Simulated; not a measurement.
The numbers below are computed, except where a source is named.
Lv I, configuration [Rn] 5f14 6d10 7s2 7p2 6f2 (a chosen configuration; the ground configuration is not known). Level of theory: scalar-relativistic Kohn-Sham, LDA (Slater exchange, VWN5 correlation), spin-polarised, spherical densities, finite nucleus; open shells are filled with parallel spins first (spin-orbit coupling, left out, can overturn this in heavy ions); Fermi nuclear charge, rms radius 6.12 fm (estimated from 0.836 A^(1/3) + 0.57 fm) (a radial shooting solver on a logarithmic mesh with Libxc functionals).

Unscreened Slater integrals over Kohn-Sham orbitals (hartree). They are taken over the spin-up orbitals.

\begin{tabular}{lr}
integral & value \\ \hline
F0(6f,6f) & 0.10049 \\
F2(6f,6f) & 0.046377 \\
F4(6f,6f) & 0.029002 \\
F6(6f,6f) & 0.020857 \\
F0(6f,7p) & 0.13910 \\
F2(6f,7p) & 0.036124 \\
G2(6f,7p) & 0.022317 \\
G4(6f,7p) & 0.014662 \\
F0(6f,7s) & 0.14247 \\
G3(6f,7s) & 0.010195 \\
F0(6f,6d) & 0.14388 \\
F2(6f,6d) & 0.016708 \\
F4(6f,6d) & 0.0064316 \\
G1(6f,6d) & 0.0086336 \\
G3(6f,6d) & 0.0051652 \\
G5(6f,6d) & 0.0036207 \\
F0(7p,7p) & 0.33237 \\
F2(7p,7p) & 0.18345 \\
F0(7p,7s) & 0.37844 \\
G1(7p,7s) & 0.18906 \\
F0(7p,6d) & 0.40152 \\
F2(7p,6d) & 0.14325 \\
G1(7p,6d) & 0.060111 \\
G3(7p,6d) & 0.049900 \\
F0(7s,7s) & 0.46818 \\
F0(7s,6d) & 0.52676 \\
G2(7s,6d) & 0.17628 \\
F0(6d,6d) & 0.64366 \\
F2(6d,6d) & 0.34637 \\
F4(6d,6d) & 0.23485 \\
\end{tabular}

Derived for the open shells (J is the average intra-shell exchange parameter used in DFT+U). 7p: J = F2/5 = 0.03669 hartree. 6f: F4/F2 = 0.625, F6/F2 = 0.450, J = (286 F2 + 195 F4 + 250 F6)/6435 = 0.003750 hartree.

The calculation behind this took 0.32 s (wall time) on one thread (processor not recorded).
